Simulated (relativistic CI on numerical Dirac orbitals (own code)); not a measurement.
**Energy levels of Pa⁸¹⁺**

Calculated at this level of theory: Dirac-Coulomb-Breit CI, separate exchange-only KLI orbitals for each configuration, model QED (radiative potential, 1s self-energy scaled to tabulated hydrogen-like ionisation energies), unscaled Slater integrals (own radial code, finite nucleus).

CI space (outside the closed core 1s2): 2s2.2p6, 2s2.2p5.3s, 2s2.2p5.3p, 2s2.2p5.3d, 2s.2p6.3s, 2s.2p6.3p, 2s.2p6.3d, 2s2.2p5.4s, 2s2.2p5.4p, 2s2.2p5.4d, 2s2.2p5.4f, 2s2.2p4.3s2, 2s2.2p4.3s.3p, 2s2.2p5.5s, 2s2.2p4.3s.3d, 2s2.2p5.5p, 2s2.2p4.3p2, 2s2.2p5.5d, 2s2.2p5.5f, 2s2.2p5.5g, 2s.2p6.4s, 2s2.2p4.3p.3d, 2s.2p6.4p, 2s.2p5.3s2, 2s.2p6.4d, 2s2.2p4.3d2, 2s.2p6.4f, 2s.2p5.3s.3p, 2s.2p5.3s.3d, 2s.2p5.3p2, 2s.2p6.5s, 2s.2p5.3p.3d, 2s.2p6.5p, 2s.2p6.5d, 2s.2p6.5f, 2s.2p6.5g. Levels of other configurations are missing.

| No. | Configuration | Term | J | E (10³ cm⁻¹) | % | Lifetime (s) |
| --- | --- | --- | --- | --- | --- | --- |
| 1 | 2s2.2p6 | 1S | 0 | 0 | 100 |  |
| 2 | 2s2.2p5.3s | 3P° | 2 | 101509 | 100 | 3.32e-11 |
| 3 | 2s2.2p5.3s | 1P° | 1 | 101604 | 66 | 2.23e-15 |
| 4 | 2s2.2p5.3p | 3P | 1 | 103210 | 50 | 2.81e-12 |
| 5 | 2s2.2p5.3p | 3D | 2 | 103214 | 50 | 2.98e-13 |
| 6 | 2s2.2p5.3p | 3D | 3 | 111545 | 100 | 7.71e-14 |
| 7 | 2s2.2p5.3p | 1P | 1 | 111554 | 56 | 7.87e-14 |
| 8 | 2s2.2p5.3p | 3P | 2 | 111691 | 67 | 5.94e-14 |
| 9 | 2s2.2p5.3p | 1S | 0 | 112315 | 64 | 6.15e-14 |
| 10 | 2s2.2p5.3d | 3P° | 0 | 113222 | 100 | 1.10e-13 |
| 11 | 2s2.2p5.3d | 3F° | 3 | 113301 | 54 | 1.07e-13 |
| 12 | 2s2.2p5.3d | 3P° | 1 | 113322 | 60 | 2.56e-15 |
| 13 | 2s2.2p5.3d | 3D° | 2 | 113405 | 54 | 1.04e-13 |
| 14 | 2s2.2p5.3d | 3F° | 4 | 115080 | 100 | 1.96e-12 |
| 15 | 2s2.2p5.3d | 1D° | 2 | 115165 | 48 | 8.07e-13 |
| 16 | 2s2.2p5.3d | 3D° | 3 | 115267 | 71 | 1.84e-12 |
| 17 | 2s2.2p5.3d | 1P° | 1 | 115553 | 62 | 1.50e-16 |
| 18 | 2s2.2p5.3s | 3P° | 0 | 131381 | 100 | 1.85e-12 |
| 19 | 2s2.2p5.3s | 3P° | 1 | 131407 | 66 | 8.71e-15 |
| 20 | 2s2.2p5.3p | 3D | 1 | 133002 | 74 | 1.78e-12 |
| 21 | 2s2.2p5.3p | 3P | 0 | 133576 | 64 | 5.57e-13 |
| 22 | 2s.2p6.3s | 3S | 1 | 136864 | 100 | 5.65e-15 |
| 23 | 2s.2p6.3s | 1S | 0 | 137281 | 100 | 6.01e-15 |
| 24 | 2s.2p6.3p | 3P° | 1 | 138586 | 67 | 7.15e-16 |
| 25 | 2s.2p6.3p | 3P° | 0 | 138602 | 100 | 5.73e-15 |
| 26 | 2s2.2p5.3p | 3D | 2 | 141461 | 50 | 5.62e-14 |
| 27 | 2s2.2p5.3p | 3P | 1 | 141472 | 50 | 6.83e-14 |
| 28 | 2s2.2p5.3d | 3F° | 2 | 143186 | 75 | 9.97e-14 |
| 29 | 2s2.2p5.3d | 3D° | 1 | 143404 | 50 | 2.35e-16 |
| 30 | 2s2.2p5.3d | 3P° | 2 | 145041 | 47 | 4.28e-13 |
| 31 | 2s2.2p5.3d | 3F° | 3 | 145069 | 44 | 1.00e-12 |
| 32 | 2s2.2p5.4s | 3P° | 2 | 146145 | 99 | 4.52e-15 |
| 33 | 2s2.2p5.4s | 1P° | 1 | 146188 | 67 | 3.10e-15 |
| 34 | 2s2.2p5.4p | 3D | 2 | 146848 | 50 | 4.01e-15 |
| 35 | 2s2.2p5.4p | 3P | 1 | 146851 | 50 | 4.12e-15 |
| 36 | 2s.2p6.3p | 3P° | 2 | 146981 | 98 | 6.04e-15 |
| 37 | 2s.2p6.3p | 1P° | 1 | 147037 | 67 | 8.67e-16 |
| 38 | 2s.2p6.3d | 3D | 1 | 148682 | 100 | 6.59e-15 |
| 39 | 2s.2p6.3d | 3D | 2 | 148730 | 65 | 5.17e-15 |
| 40 | 2s2.2p5.4p | 3D | 3 | 150254 | 93 | 7.58e-15 |
| 41 | 2s2.2p5.4p | 1P | 1 | 150279 | 56 | 9.16e-15 |
| 42 | 2s2.2p5.4p | 3P | 2 | 150325 | 66 | 8.72e-15 |
| 43 | 2s.2p6.3d | 3D | 3 | 150506 | 92 | 7.68e-15 |
| 44 | 2s2.2p5.4p | 1S | 0 | 150537 | 66 | 9.28e-15 |
| 45 | 2s.2p6.3d | 1D | 2 | 150636 | 64 | 5.52e-15 |
| 46 | 2s2.2p5.4d | 3P° | 0 | 150911 | 100 | 3.45e-15 |
| 47 | 2s2.2p5.4d | 3F° | 3 | 150937 | 53 | 3.44e-15 |
| 48 | 2s2.2p5.4d | 3P° | 1 | 150946 | 59 | 2.40e-15 |
| 49 | 2s2.2p5.4d | 3D° | 2 | 150975 | 54 | 3.45e-15 |
| 50 | 2s2.2p5.4d | 3F° | 4 | 151708 | 100 | 3.15e-15 |
| 51 | 2s2.2p5.4d | 1D° | 2 | 151740 | 48 | 3.14e-15 |
| 52 | 2s2.2p5.4d | 3D° | 3 | 151777 | 71 | 3.17e-15 |
| 53 | 2s2.2p5.4d | 1P° | 1 | 151879 | 62 | 3.64e-16 |
| 54 | 2s2.2p5.4f | 3G | 4 | 152059 | 53 | 1.50e-15 |
| 55 | 2s2.2p5.4f | 3D | 1 | 152072 | 100 | 1.41e-15 |
| 56 | 2s2.2p5.4f | 3F | 2 | 152092 | 50 | 1.45e-15 |
| 57 | 2s2.2p5.4f | 3F | 3 | 152097 | 50 | 1.49e-15 |
| 58 | 2s2.2p5.4f | 3G | 5 | 152411 | 100 | 1.57e-15 |
| 59 | 2s2.2p5.4f | 1D | 2 | 152444 | 58 | 1.43e-15 |
| 60 | 2s2.2p5.4f | 1F | 3 | 152448 | 43 | 1.51e-15 |
| 61 | 2s2.2p5.4f | 3F | 4 | 152450 | 72 | 1.57e-15 |
| 62 | 2s2.2p5.5s | 3P° | 2 | 165936 | 100 | 6.22e-15 |
| 63 | 2s2.2p5.5s | 1P° | 1 | 165951 | 67 | 4.20e-15 |
| 64 | 2s2.2p5.5p | 3D | 2 | 166282 | 50 | 5.14e-15 |
| 65 | 2s2.2p5.5p | 3P | 1 | 166283 | 50 | 5.16e-15 |
| 66 | 2s2.2p5.5p | 3D | 3 | 168002 | 100 | 1.04e-14 |
| 67 | 2s2.2p5.5p | 1P | 1 | 168004 | 56 | 1.01e-14 |
| 68 | 2s2.2p5.5p | 3P | 2 | 168028 | 67 | 1.03e-14 |
| 69 | 2s2.2p5.5p | 1S | 0 | 168121 | 66 | 1.03e-14 |
| 70 | 2s2.2p5.5d | 3P° | 0 | 168314 | 100 | 4.51e-15 |

Energies count from the lowest computed level; ° marks odd parity; lifetimes are radiative, by E1, M1, E2, M2 decay to levels of this space only.

The mean weight of the leading LS term, summed over parents, in these 70 levels is 71 %, and that of the leading jj configuration (from the same eigenvectors) 100 %, so jj coupling describes them better and the LS labels are nominal.

At this charge energies of transitions that change n are usually good to better than 1 %, and those within a shell (Δn = 0) to a few per cent.

LS names give the leading component of a level, which can be under half, so a name can repeat, a term be missing and a line seem to break the LS rules.

Run time: the calculation behind this took 2.2 s of wall time on one thread (processor not recorded).
